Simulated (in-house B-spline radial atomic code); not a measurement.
Radial electron density of the dubnium ion Db³⁺, [Rn] 5f14 6d2. Level of theory: Dirac-Kohn-Sham PW91, spherical fractional occupations, Fermi nucleus of rms radius 5.95995 fm; calculated with a radial B-spline atomic code at the basis-set limit.

Columns: r (bohr), 4πr²n(r) (electrons per bohr), bar.

```
 0.00019    5.801 #
0.000238    8.041 ##
0.000299    11.04 ##
0.000374    14.88 ###
0.000468    19.87 ####
0.000586    26.27 ######
0.000734    34.43 #######
0.000919     44.6 #########
 0.00115    57.06 ############
 0.00144    72.03 ###############
  0.0018     89.3 ###################
 0.00226    108.9 #######################
 0.00283    129.3 ###########################
 0.00354    148.8 ###############################
 0.00444    165.5 ###################################
 0.00555    176.1 #####################################
 0.00695    178.7 ######################################
 0.00871      173 ####################################
  0.0109    162.3 ##################################
  0.0136    153.6 ################################
  0.0171    155.5 #################################
  0.0214      172 ####################################
  0.0268      196 #########################################
  0.0336    209.7 ############################################
   0.042      200 ##########################################
  0.0526      178 #####################################
  0.0659    174.7 #####################################
  0.0825    198.4 ##########################################
   0.103    209.1 ############################################
   0.129    176.2 #####################################
   0.162    141.9 ##############################
   0.203      152 ################################
   0.254    157.1 #################################
   0.318    112.7 ########################
   0.398    68.55 ##############
   0.498    60.73 #############
   0.624    58.03 ############
   0.781    43.25 #########
   0.978    28.19 ######
    1.22    17.76 ####
    1.53    9.748 ##
    1.92    4.337 #
     2.4    1.605 
    3.01   0.4914 
    3.77    0.122 
    4.72  0.02057 
    5.91 0.001667 
     7.4 6.157e-05
```

On this grid the curve has 4 maxima, near 0.00695, 0.0336, 0.103, 0.254 bohr.

The 6d3/2 radial function P(r) = rR(r), positive near the nucleus, with its small component Q(r) (sign convention: Q ≈ (P' + κP/r)/2c):

```json
{"r (bohr)": "0.00444", "P": "0.001288", "Q": "0.002796"}
{"r (bohr)": "0.00695", "P": "0.003546", "Q": "0.005751"}
{"r (bohr)": "0.0109", "P": "0.009766", "Q": "0.01117"}
{"r (bohr)": "0.0171", "P": "0.02585", "Q": "0.01967"}
{"r (bohr)": "0.0268", "P": "0.06212", "Q": "0.02949"}
{"r (bohr)": "0.042", "P": "0.1245", "Q": "0.03343"}
{"r (bohr)": "0.0659", "P": "0.1765", "Q": "0.02048"}
{"r (bohr)": "0.103", "P": "0.1011", "Q": "-0.006949"}
{"r (bohr)": "0.162", "P": "-0.1494", "Q": "-0.01901"}
{"r (bohr)": "0.254", "P": "-0.2037", "Q": "0.0009846"}
{"r (bohr)": "0.398", "P": "0.2053", "Q": "0.01274"}
{"r (bohr)": "0.624", "P": "0.2998", "Q": "-0.001013"}
{"r (bohr)": "0.978", "P": "-0.3239", "Q": "-0.008261"}
{"r (bohr)": "1.53", "P": "-0.7814", "Q": "-0.004457"}
{"r (bohr)": "2.4", "P": "-0.6177", "Q": "-0.0005733"}
{"r (bohr)": "3.77", "P": "-0.216", "Q": "0.0002802"}
{"r (bohr)": "5.91", "P": "-0.02411", "Q": "7.119e-05"}
```

The run behind this needed 4.7 s of wall time on one thread (processor not recorded).
